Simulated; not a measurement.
H5GeSi, charge +1, singlet, geometry from GFN2-xTB (a state made from the parent by changing its charge); the program with B3LYP/cc-pVDZ.

The input:
Input:
```yaml
crystal:
  periodic: [false, false, false]
  atoms:
    - {symbol: Si, position_ang: [1.62063548, -0.15901810, 0.00427908]}
    - {symbol: Ge, position_ang: [-0.75107188, 0.07330748, -0.00228940]}
    - {symbol: H, position_ang: [2.58556864, 0.94487267, -0.03013895]}
    - {symbol: H, position_ang: [2.36787530, -1.42079745, 0.05008119]}
    - {symbol: H, position_ang: [-1.25551104, -0.39040573, 1.32359348]}
    - {symbol: H, position_ang: [-1.06069868, 1.51834497, -0.22252707]}
    - {symbol: H, position_ang: [-1.29183100, -0.77160039, -1.10765491]}
basis:
  gaussian:
    orbitals: cc-pVDZ
hamiltonian:
  xc: b3lyp
total_charge: 1
```

### Question
What does the program print? Leave out banner, timings and long lists.

### Answer

```
Functional definition: B3LYP
724 factors; integrals over basis functions are off by at most 1.3e-3 eV
mean field evaluation 1: about -64468.1678 eV, gradient 1.3e1 eV
mean field evaluation 2: about -64468.6584 eV, gradient 9.2e0 eV
mean field evaluation 4: about -64468.9983 eV, gradient 1.2e-1 eV
mean field evaluation 8: about -64469.0379 eV, gradient 2.3e-2 eV
mean field -64469.03792783 eV, -2369.1934451645 hartree, gradient 7.6e-5 eV, S^2 0.000000; 0 other end points of the search recorded, 0 dependent functions left out
reference -64469.03816781 eV, -2369.1934539835 hartree; 25, 25 occupied and 45, 45 virtual orbitals, 724 factors
Total energy: -64469.03816781 eV, -2369.1934539835 hartree
```
